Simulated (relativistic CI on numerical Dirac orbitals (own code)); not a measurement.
## Radial parameters of Ds CI

Computed by Dirac-Coulomb-Breit CI, separate exchange-only KLI orbitals for each configuration, model QED (radiative potential, 1s self-energy scaled to tabulated hydrogen-like ionisation energies), unscaled Slater integrals (own radial code, finite nucleus).

Slater integrals F^k, G^k are unscaled and averaged over j, outside the closed core 1s2; ζ comes from projecting the Hamiltonian with its Breit term on Σ l·s of the shell.

- 2s2.2p5.3s: ζ(2p) = 5.3497e+07, G^1(2p,3s) = 273250 cm⁻¹; <r>(2p) = 0.04032, <r^2>(2p) = 0.002053, <r>(3s) = 0.1026, <r^2>(3s) = 0.01221 (bohr units).
- 2s2.2p5.3p: ζ(2p) = 5.351e+07, F^2(2p,3p) = 660870, G^0(2p,3p) = 306440, G^2(2p,3p) = 300960, ζ(3p) = 1.5192e+07 cm⁻¹; <r>(2p) = 0.04033, <r^2>(2p) = 0.002053, <r>(3p) = 0.1067, <r^2>(3p) = 0.0134 (bohr units).
- 2s2.2p5.3d: ζ(2p) = 5.3558e+07, F^2(2p,3d) = 765180, G^1(2p,3d) = 691630, G^3(2p,3d) = 398010, ζ(3d) = 1.7287e+06 cm⁻¹; <r>(2p) = 0.04032, <r^2>(2p) = 0.002053, <r>(3d) = 0.09787, <r^2>(3d) = 0.01105 (bohr units).

Averages of the first 10 configurations, taken without configuration mixing, which lowers the lowest level and can move excited configurations by several eV; other configurations of the list can lie among them:

```csv
Configuration,Parity,States,Average energy above the lowest level (eV)
2s2.2p6,even,1,3.2
2s2.2p5.3s,odd,12,21036.9
2s2.2p5.3p,even,36,23197.3
2s2.2p5.3d,odd,60,24730.5
2s.2p6.3s,even,4,28578.5
2s2.2p5.4s,odd,12,30219.6
2s.2p6.3p,odd,12,30725.1
2s2.2p5.4p,even,36,31098.7
2s2.2p4.3s2,even,15,42288.2
2s2.2p5.4d,odd,60,31723.9
```

The calculation behind this needed 1.3 s of wall time on one thread (processor not recorded).
